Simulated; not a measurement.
Kohn–Sham single points on C$_{2}$H$_{7}$ClOSi, SMILES `OCC[SiH2]Cl`.

```yaml
crystal:
  periodic: [false, false, false]
  atoms:
    - {symbol: O, position_ang: [-1.555610, -1.107214, 1.489433]}
    - {symbol: C, position_ang: [-1.052574, -0.483894, 0.326870]}
    - {symbol: C, position_ang: [0.426207, -0.146696, 0.426829]}
    - {symbol: Si, position_ang: [1.170850, 0.566401, -1.128213]}
    - {symbol: Cl, position_ang: [0.247939, 2.354169, -1.584209]}
    - {symbol: H, position_ang: [-1.490257, -0.484747, 2.218247]}
    - {symbol: H, position_ang: [-1.628476, 0.418771, 0.085235]}
    - {symbol: H, position_ang: [-1.221686, -1.198951, -0.482318]}
    - {symbol: H, position_ang: [0.992301, -1.052100, 0.677497]}
    - {symbol: H, position_ang: [0.600357, 0.571109, 1.237850]}
    - {symbol: H, position_ang: [0.972600, -0.336777, -2.288401]}
    - {symbol: H, position_ang: [2.615349, 0.844728, -0.944720]}
basis:
  gaussian: {orbitals: def2-TZVPP}
hamiltonian: {xc: {name: PBE-QIDH}}
```

```sh
$ dft run in.yaml --threads 4 --pin off --events-out ev --progress --plain
```

Output, abridged:

```
Functional definition: PBE-QIDH
1611 factors; integrals over basis functions are off by at most 9.9e-4 eV
mean field evaluation 1: about -24608.6655 eV, gradient 4.3e1 eV
mean field evaluation 2: about -24608.8730 eV, gradient 4.3e1 eV
mean field evaluation 4: about -24612.6775 eV, gradient 3.6e0 eV
mean field evaluation 8: about -24612.7124 eV, gradient 3.4e-1 eV
mean field evaluation 16: about -24612.7127 eV, gradient 6.5e-5 eV
mean field -24612.71266706 eV, -904.5005074187 hartree, gradient 5.8e-6 eV, S^2 0.000000; 0 other end points of the search recorded, 0 dependent functions left out
13 core orbitals not correlated: weight in the atoms' cores, before any rotation towards them, 1.000 or more for the frozen orbitals, at most 0.000 for the correlated occupied ones
reference -24612.71268073 eV, -904.5005079208 hartree; 16, 16 occupied and 246, 246 virtual orbitals, 1611 factors
second order -27.59294460 eV of doubles, -0.00000000 eV of singles
Total energy: -24621.91032893 eV, -904.8385152578 hartree
```

It took 9 s on 4 threads of a server CPU on a shared host, with 0.77 GiB of host memory at the peak.

Changing it to `hamiltonian: {xc: hse06, dispersion: d4}` (abridged; 7 s):

```
Functional definition: HSE06
mean field evaluation 16: about -24626.3618 eV, gradient 9.8e-5 eV
mean field -24626.36180104 eV, -905.0021038408 hartree, gradient 2.7e-5 eV, S^2 0.000000
Total energy: -24626.56680184 eV, -905.0096374810 hartree
```

With the line `hamiltonian: {xc: {name: B3LYP}, dispersion: d4}` and forces (abridged; 11 s):

```
Functional definition: B3LYP
mean field evaluation 16: about -24640.4016 eV, gradient 3.6e-4 eV
mean field -24640.40161732 eV, -905.5180575724 hartree, gradient 1.7e-5 eV, S^2 0.000000
Total energy: -24640.81831784 eV, -905.5333710342 hartree
Atom 0 force    -0.126099    -0.116654     0.272547 eV/Å
Atom 1 force    -0.064165     0.102687    -0.374033 eV/Å
Atom 2 force     0.192251     0.007946     0.086116 eV/Å
Atom 3 force     0.223250    -0.162759    -0.104499 eV/Å
Atom 4 force    -0.099431     0.196102    -0.051919 eV/Å
Atom 5 force    -0.029216    -0.020792     0.070699 eV/Å
Atom 6 force     0.021608    -0.064256     0.017378 eV/Å
Atom 7 force     0.000206     0.042892     0.043353 eV/Å
Atom 8 force    -0.034061     0.049522     0.001198 eV/Å
Atom 9 force    -0.014820    -0.052791    -0.029435 eV/Å
Atom 10 force     0.018950     0.047963     0.080864 eV/Å
Atom 11 force    -0.088474    -0.029859    -0.012271 eV/Å
Dipole moment:     0.191415     0.005860     0.190204 e Å
```

The same input with `hamiltonian: {xc: pbe, dispersion: d4}` and forces (abridged; 3.5 s):

```
Functional definition: PBE
mean field evaluation 16: about -24624.7210 eV, gradient 1.1e-2 eV
mean field -24624.72101761 eV, -904.9418061617 hartree, gradient 1.9e-5 eV, S^2 0.000000
Total energy: -24624.98042106 eV, -904.9513390627 hartree
Atom 0 force    -0.255093    -0.583334     0.105760 eV/Å
Atom 1 force     0.085866     0.143593    -0.181604 eV/Å
Atom 2 force     0.054137     0.018491    -0.043501 eV/Å
Atom 3 force     0.062502    -0.042931    -0.007165 eV/Å
Atom 4 force    -0.118598     0.239698    -0.068415 eV/Å
Atom 5 force     0.027012     0.303934     0.361281 eV/Å
Atom 6 force    -0.118832     0.203363    -0.084305 eV/Å
Atom 7 force    -0.042113    -0.150985    -0.177662 eV/Å
Atom 8 force     0.114919    -0.174112     0.051545 eV/Å
Atom 9 force     0.035972     0.133630     0.155655 eV/Å
Atom 10 force    -0.017399    -0.112630    -0.126214 eV/Å
Atom 11 force     0.171627     0.021284     0.014626 eV/Å
Dipole moment:     0.167687     0.000671     0.205552 e Å
```

With the line `hamiltonian: {xc: {name: r2SCAN0}, dispersion: d4}` (abridged; 11 s):

```
Functional definition: r2SCAN0
mean field evaluation 16: about -24634.7279 eV, gradient 1.0e-4 eV
mean field -24634.72791810 eV, -905.3095529718 hartree, gradient 1.8e-5 eV, S^2 0.000000
Total energy: -24634.80476352 eV, -905.3123769888 hartree
```

With the line `hamiltonian: {xc: {name: BHLYP}, dispersion: d4}` (abridged; 6 s):

```
Functional definition: BHLYP
mean field evaluation 16: about -24636.8894 eV, gradient 1.7e-5 eV
mean field -24636.88935326 eV, -905.3889842490 hartree, gradient 1.7e-5 eV, S^2 0.000000
Total energy: -24637.20399460 eV, -905.4005471048 hartree
```

HSE06 is the plane-wave form, built on full-range PBE exchange.

B3LYP takes the VWN-RPA correlation (the form of Gaussian; ORCA's B3LYP/G).

Hardware for the timed runs behind this: 4 threads of Arm Neoverse V1 (where recorded). Some machines were shared with other jobs. The program was a development build.
